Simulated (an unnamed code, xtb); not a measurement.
Relative energy of two isomers of C2H10BNO

Structure I is `CCO[BH2-][NH3+]`, a singlet and structure II is `C[NH2+][BH2-]OC`, a singlet. Both are isolated molecules in the gas phase, relaxed with B3LYP-D3(BJ)/def2-SVP; the shapes shown needn't be the lowest conformers.

I (Å):

```xyz
15

C     0.9993    1.6395    1.4196
C    -0.1812    1.1715    2.2558
B    -2.3132    0.0311    2.0585
N    -3.1024   -0.5950    0.7570
O    -1.1194    0.5378    1.4353
H     0.6638    2.3438    0.6413
H     1.4778    0.7835    0.9169
H     1.7543    2.1436    2.0441
H     0.1726    0.4832    3.0537
H    -0.6386    2.0387    2.7794
H    -3.0858    0.8824    2.5108
H    -2.1570   -0.9297    2.8191
H    -4.0026   -1.0048    1.0121
H    -3.2551    0.1438    0.0655
H    -2.5205   -1.3135    0.3182
```

II (Å):

```xyz
15

C     1.7163   -1.9407    1.5866
C    -1.2392   -1.0324   -0.7324
B    -0.8477   -1.2760    1.6529
N     0.7807   -0.8151    1.7665
O    -1.0121   -1.8650    0.3618
H     2.7666   -1.6116    1.5757
H     1.4602   -2.4402    0.6438
H     1.5572   -2.6571    2.4030
H     0.9087   -0.3664    2.6764
H     0.9551   -0.0917    1.0642
H    -0.9566   -2.0919    2.5601
H    -1.4413   -0.2116    1.8407
H    -2.0756   -0.3261   -0.5589
H    -1.4826   -1.6432   -1.6191
H    -0.3516   -0.4145   -1.0060
```

Quicker runs give these differences E(II) − E(I): GFN2-xTB −4.8 kJ/mol; HF/STO-3G +2.7 kJ/mol (at GFN2-xTB geometries); r2SCAN-D4/def2-SVP +35.5 kJ/mol (at GFN2-xTB geometries).

Task: Which of the two would you expect CCSD(T)/def2-SVP + ΔMP2/def2-TZVPP electronic energies to favour?

Result: Structure I; the calculation gives E(II) − E(I) = +33.8 kJ/mol.

How the difference moves with the method:

```json
{"level": "GFN2-xTB", "geometry": "GFN2-xTB", "E(II) − E(I) (kJ/mol)": "−4.8", "departure from the last row (kJ/mol)": "−38.6", "job, with rough time for the two": "optimisation"}
{"level": "HF/STO-3G", "geometry": "GFN2-xTB", "E(II) − E(I) (kJ/mol)": "+2.7", "departure from the last row (kJ/mol)": "−31.2", "job, with rough time for the two": "single point, 0.66 s"}
{"level": "r2SCAN-D4/def2-SVP", "geometry": "GFN2-xTB", "E(II) − E(I) (kJ/mol)": "+35.5", "departure from the last row (kJ/mol)": "+1.7", "job, with rough time for the two": "single point, 4.1 s"}
{"level": "B3LYP-D3(BJ)/def2-SVP", "geometry": "B3LYP-D3(BJ)/def2-SVP", "E(II) − E(I) (kJ/mol)": "+29.4", "departure from the last row (kJ/mol)": "−4.4", "job, with rough time for the two": "optimisation, 68 s"}
{"level": "HF/def2-SVP", "geometry": "B3LYP-D3(BJ)/def2-SVP", "E(II) − E(I) (kJ/mol)": "+37.0", "departure from the last row (kJ/mol)": "+3.2", "job, with rough time for the two": "part of the CCSD(T) run"}
{"level": "MP2/def2-SVP", "geometry": "B3LYP-D3(BJ)/def2-SVP", "E(II) − E(I) (kJ/mol)": "+37.6", "departure from the last row (kJ/mol)": "+3.8", "job, with rough time for the two": "part of the CCSD(T) run"}
{"level": "CCSD(T)/def2-SVP", "geometry": "B3LYP-D3(BJ)/def2-SVP", "E(II) − E(I) (kJ/mol)": "+34.5", "departure from the last row (kJ/mol)": "+0.7", "job, with rough time for the two": "single point"}
{"level": "CCSD(T)/def2-SVP + ΔMP2/def2-TZVPP", "geometry": "B3LYP-D3(BJ)/def2-SVP", "E(II) − E(I) (kJ/mol)": "+33.8", "departure from the last row (kJ/mol)": "", "job, with rough time for the two": "single point, 62 s"}
```

As drawn, II has 1 C–N, 1 C–H in place of 1 C–C, 1 N–H.

GFN2-xTB puts the two in the other order. The largest departure from CCSD(T)/def2-SVP + ΔMP2/def2-TZVPP is that of GFN2-xTB, 38.6 kJ/mol. The last row adds to CCSD(T) the change of the MP2 difference between the two basis sets, here −0.7 kJ/mol.

With thermal terms from frequencies at re-optimised GFN2-xTB minima (ideal gas, soft modes damped towards free rotors, one conformer each, 298.15 K, 1 atm): the zero-point term adds +1.1 kJ/mol; ΔH is +34.2 and ΔG +36.5 kJ/mol.

The correlated steps freeze 5 core orbitals. Codes used: unnamed code, xtb 6.7.1; the last row on 2 threads of Intel(R) Xeon(R) Processor @ 2.70GHz on a shared host.

Wall time of the runs with 15 atoms in the input: unnamed code (10 runs), 0.25 to 40 s each. They ran on 2 threads of Intel Xeon at 2.7 GHz. The times give a sense of scale. The machines were shared, so the times are rough. The unnamed code was a development build.
